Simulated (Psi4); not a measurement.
Cl (SMILES [Cl+]), charge +1, triplet; CCSD/def2-SV(P) (Psi4).

Starting point, a job that works:

Input for Psi4:
```
memory 2 GB

molecule {
1 3
  Cl    0.00000000    0.00000000    0.00000000
}

set basis def2-sv(p)
set reference uhf

energy('ccsd')
print_variables()
```

It converges to -459.00180 Eh.

Edit:
```diff
-memory 2 GB
+memory 20 MB
```

Task: What does the program do after this edit?

Result: The memory is far too small. The program stops before any SCF cycle: `psi4.driver.p4util.exceptions.ValidationError: set_memory(): Requested 19.1 MiB (20.0 MB); minimum 250 MiB (263 MB). Please, sir, I want some more.`.

Edit:
```diff
-}
```

Task: What happens when this is run?

Result: The molecule block isn't closed. The program stops before any SCF cycle: `SyntaxError: '{' was never closed`.

Edit:
```diff
 molecule {
-1 3
+3 1
```

Task: Predict the outcome of the edited job.

Result: Charge and multiplicity are swapped. The run ends without an error, but with the wrong result: -456.63287 Eh against -459.00180 Eh for the correct input (2.37 Eh). Signs: <S^2> 0.00 in place of 2.01.
